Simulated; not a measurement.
Values are calculated unless marked as measured or tabulated.
Ionisation of the radium ion Ra82+, [He] 2s2 2p2, to Ra83+, [He] 2s2 2p1, under several functionals. Scalar-relativistic Kohn-Sham, spin-polarised, spherical densities, finite nucleus; open shells are filled with parallel spins first (spin-orbit coupling, left out, can overturn this in heavy ions); a radial shooting solver on a logarithmic mesh with Libxc functionals.

functional         E(Ra82+) (hartree)  Exc (hartree)  IE (eV)  -e(HOMO) (eV)  <r> HOMO (bohr)  IE error (eV)
BP86                      -12741.4610      -115.6920    25529          25331          0.05418        -2301.0
PBE                       -12740.1282      -114.3664    25526          25328          0.05419        -2304.0
MS2 meta-GGA              -12741.1927      -114.7589    25529          25334          0.05419        -2301.0
exchange-only LDA         -12728.1406      -102.4420    25514          25316          0.05419        -2316.3
OLYP                      -12740.5080      -114.7818    25533          25337          0.05418        -2297.0
HCTH/407                  -12737.8200      -112.1139    25539          25344          0.05416        -2290.7

NIST Atomic Spectra Database: 27830 eV (theoretical). Closest: HCTH/407. The Delta-SCF values span 25.61 eV, the total energies 13.32 hartree. The highest occupied level is 2p. Open shells are spherical and high-spin; term and fine-structure splittings are not resolved. Spin-orbit splitting is averaged out at the scalar-relativistic level.

Time and hardware: 12 timed runs behind this needed 0.05 to 0.07 s of wall time each (median 0.06 s), on one thread (processor not recorded).
